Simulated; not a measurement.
Values are calculated unless marked as measured or tabulated.
Ionisation ladder of gadolinium, from Gd to Gd7+. Each ion is in the ground configuration listed by NIST, and IE = E(next ion) - E(this ion). Code: a radial shooting solver on a logarithmic mesh with Libxc functionals. Model: scalar-relativistic Kohn-Sham, PBE, spin-unpolarised, spherical densities, finite nucleus; Fermi nuclear charge, rms radius 5.1569 fm.

Gd: configuration [Xe] 4f7 5d1 6s2; IE, Delta-SCF (eV) 6.645; -e(HOMO) (eV) 2.534; HOMO 5d; <r> HOMO (bohr) 2.85; IE, NIST (eV) 6.150; kind exp.; error (eV) +0.495
Gd+: configuration [Xe] 4f7 5d1 6s1; IE, Delta-SCF (eV) 12.099; -e(HOMO) (eV) 8.404; HOMO 5d; <r> HOMO (bohr) 2.56; IE, NIST (eV) 12.08; kind semi-emp.; error (eV) +0.023
Gd2+: configuration [Xe] 4f7 5d1; IE, Delta-SCF (eV) 19.835; -e(HOMO) (eV) 15.178; HOMO 5d; <r> HOMO (bohr) 2.37; IE, NIST (eV) 20.54; kind semi-emp.; error (eV) -0.705
Gd3+: configuration [Xe] 4f7; IE, Delta-SCF (eV) 43.487; -e(HOMO) (eV) 33.697; HOMO 4f; <r> HOMO (bohr) 0.851; IE, NIST (eV) 44.4; kind semi-emp.; error (eV) -0.953
Gd4+: configuration [Xe] 4f6; IE, Delta-SCF (eV) 74.381; -e(HOMO) (eV) 53.593; HOMO 4f; <r> HOMO (bohr) 0.801
Gd5+: configuration [Kr] 4d10 4f6 5s2 5p5; IE, Delta-SCF (eV) 89.228; -e(HOMO) (eV) 69.916; HOMO 4f; <r> HOMO (bohr) 0.788; IE, NIST (eV) 89; kind theory; error (eV) +0.228
Gd6+: configuration [Kr] 4d10 4f6 5s2 5p4; IE, Delta-SCF (eV) 104.55; -e(HOMO) (eV) 86.968; HOMO 4f; <r> HOMO (bohr) 0.776; IE, NIST (eV) 106; kind theory; error (eV) -1.4
Gd7+: configuration [Kr] 4d10 4f6 5s2 5p3; IE, Delta-SCF (eV) 120.31; -e(HOMO) (eV) 104.70; HOMO 4f; <r> HOMO (bohr) 0.764; IE, NIST (eV) 123; kind theory; error (eV) -2.7

Reference values: NIST Atomic Spectra Database (exp. = measured, semi-emp. = semi-empirical, theory = theoretical value adopted there). Errors are taken from the NIST values before rounding. The ionisation energy per charge of the ion left behind rises most, in proportion, at Gd3+ ([Xe] 4f7), from 6.612 to 10.872 eV. Against the entries that are not theoretical the mean signed error is +0.7 % and the largest +8.0 %. Spin polarisation and multiplet splitting are left out, so open shells lie too high by an amount that depends on their filling. Spin-orbit splitting is averaged out at the scalar-relativistic level.

Beside tabulated values, note that spin-unpolarised runs miss the spin-polarisation part of the exchange energy of open shells. No tabulated value is given for the 4+ ions of Nd, Pm and Eu to Yb, where it belongs to another shell than the one emptied here.

Time and hardware: 9 timed runs behind this took 0.13 to 3.6 s of wall time each (median 0.13 s), on one thread (processor not recorded).
